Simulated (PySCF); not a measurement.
How methods differ on the fine-structure interval of Ds(75+)

Ds(75+) [Ar] 3d10 4s2 4p5 [4p1/2^2 4p3/2^3, M_J = 3/2] → Ds(75+) [Ar] 3d10 4s2 4p5 [4p1/2^1 4p3/2^4, M_J = 1/2], as a difference of total energies. Calculation: PySCF 2.14, in an uncontracted even-tempered set (15 s from 16 bohr⁻², ratio 2.8; 14 p from 21 bohr⁻², ratio 2.8; 9 d from 38 bohr⁻², ratio 2.8; 4 f from 90 bohr⁻², ratio 3); the two-component X2C-1e Hamiltonian. Correlated levels: [Ne] frozen; the 70 highest virtual spinors dropped. "Screened" scales the spin-orbit matrix elements by Boettger's factors to mimic the two-electron term; Breit and QED terms are absent.

```csv
method,fine-structure interval (cm⁻¹)
GHF (screened spin-orbit),6724600
GMP2 (screened spin-orbit),6721900
GHF (bare spin-orbit),6896300
```
